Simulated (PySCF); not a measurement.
What settings do to a single point of [Tl(OCH3)2]+

The sound run of [Tl(OCH3)2]+ (singlet) uses PySCF 2.14.0, RKS B3LYP, Tl def2-SVP with ECP60, O def2-SVP, C def2-SVP, H def2-SVP; non-relativistic Hamiltonian with scalar-relativistic core potentials where named; density fitting; no spin-orbit coupling, grid (50, 194), threshold 1e-8 Eh and 55 cycles, at the relaxed geometry:

```xyz
11

Tl    0.0000    0.2676   -0.0434
O     2.0137    0.4317    0.2279
C     2.9816   -0.0722   -0.6925
H     2.9107    0.3902   -1.6895
H     3.9399    0.2395   -0.2366
H     2.9719   -1.1710   -0.7629
O    -2.0137    0.4317    0.2279
C    -2.9816   -0.0722   -0.6925
H    -2.9107    0.3902   -1.6895
H    -2.9719   -1.1710   -0.7629
H    -3.9399    0.2395   -0.2366
```

There Tl1 has a Mulliken charge of 1.03 e and the dipole about the centre of mass is 3.00 D. Each run below changes one thing and starts from free metal ions and neutral atoms unless it says otherwise; with 55 cycles, smearing, a level shift and second-order steps follow where DIIS fails, and their cycles count. Energy shifts count from the sound run.

```
                                                       change    outcome  cycles  energy shift (eV)  largest force component (eV/Å)  charge on Tl1 (e)  dipole about the centre of mass (D)
start from a density of up to 30 smeared cycles (not counted)  converged       8             0.0000                            0.01               1.03                                 3.00
```

Question: One further run converged with energy shift (eV) 2.11, largest force component (eV/Å) 3.81, charge on Tl1 (e) 0.99, dipole about the centre of mass (D) 3.11. Which change was it?
A. all coordinates × 0.94
B. grid (15, 26)
C. C3 put 0.5 Å from Tl1, limit 62 cycles

Answer: B.

Question: And the other changes listed?

Answer: 
```tsv
change	outcome	cycles	energy shift (eV)	largest force component (eV/Å)	charge on Tl1 (e)	dipole about the centre of mass (D)
C3 put 0.5 Å from Tl1, limit 62 cycles	converged	16	913.35	4802.13	-2.73	6.56
all coordinates × 0.94	converged	9	1.11	2.73	1.09	2.66
```

Unsound on purpose, so not properties of the compound: C3 put 0.5 Å from Tl1, limit 62 cycles; grid (15, 26).

Forces carry noise of the integration grid, about 0.01 to 0.03 eV/Å.

A frequency check found unstable modes (1, the lowest at -34 cm⁻¹), so the relaxed geometry is a saddle point, or these are noise.

Time and hardware: 6 timed runs behind this (inputs of 11 atoms) needed 2.7 to 89 s of wall time each (median 7 s), on 2 threads of Intel Xeon Platinum 8488C (Sapphire Rapids). The hosts were shared with other jobs, which can slow a run.
